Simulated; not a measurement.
The gradient vanishes at this geometry of [PH4]− (point group C2v).

```xyz
5

P     -0.3394     0.0000    -0.3093
H     -0.3808     0.0000     1.1164
H      1.0765     0.0000    -0.4827
H     -0.1782     1.7179    -0.1623
H     -0.1782    -1.7179    -0.1623
```
Charge -1, spin multiplicity 1.

Problem. Is this stationary point a minimum or a saddle point for PBE/def2-TZVPD, restricted as run? Give the evidence from the Hessian.

Solution. Minimum. Modes (cm⁻¹): 668, 746, 891, 922, 1041, 1061, 1262, 2292, 2328.
